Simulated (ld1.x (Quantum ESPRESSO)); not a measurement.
# Plane-wave convergence, TM potential for Cr

chromium (Cr), norm-conserving Troullier–Martins (Kleinman–Bylander form), made with ld1.x (Quantum ESPRESSO) 7.5 (BLYP, scalar-relativistic). Core [Ne], reference 3s2 3p6 3d3 4s0 4p0 (charge +3). Waves: 3s (bound): rc 1.30 bohr; 3p (bound): rc 1.20 bohr; 3d (bound): rc 1.60 bohr; 4f channel at 0.25 Ry: rc 1.75 bohr. Local part: all-electron potential smoothed inside 1.65 bohr (lloc = -2). Core correction: none.

The pseudo-atom Hamiltonian at the reference potential is diagonalised in spherical Bessel functions j_l(qr) that vanish at 20 bohr, with q² up to the cutoff. All-electron valence levels (Ry): 3s -8.2683, 4s -2.1586, 3p -6.1449, 4p -1.6951, 3d -2.8741.

Task: How do the lowest levels (Ry) of each channel move with the cutoff, and are there ghosts?

Result:

```tsv
cutoff (Ry)	s #1	s #2	p #1	p #2	d #1	f #1	f #2	Σ f·Δε (mRy)
8	-7.8955	-2.0434	-3.8583	-1.2976	-1.4390	-0.6582	-0.3952	18770.7
15	-8.1597	-2.1500	-5.1414	-1.5309	-1.5786	-0.6618	-0.3976	10125.0
25	-8.1791	-2.1567	-5.8955	-1.6407	-1.7984	-0.6629	-0.3984	4902.6
40	-8.2523	-2.1611	-6.1261	-1.6671	-2.3688	-0.6633	-0.3986	1661.0
55	-8.2642	-2.1620	-6.1435	-1.6686	-2.7465	-0.6633	-0.3987	399.9
80	-8.2657	-2.1621	-6.1442	-1.6687	-2.8679	-0.6633	-0.3987	28.5
110	-8.2682	-2.1622	-6.1449	-1.6687	-2.8739	-0.6633	-0.3987	1.3
160	-8.2683	-2.1622	-6.1449	-1.6687	-2.8741	-0.6633	-0.3987	0.3
400	-8.2684	-2.1622	-6.1449	-1.6687	-2.8742	-0.6633	-0.3987	0.0
```

Result: no extra level below or beside the all-electron valence levels (s, p, d, f tested); 10 mRy is reached at 90 Ry and 1 mRy at 120 Ry.

Time and hardware: the run behind this needed 4 s (wall time) on one thread (processor not recorded).
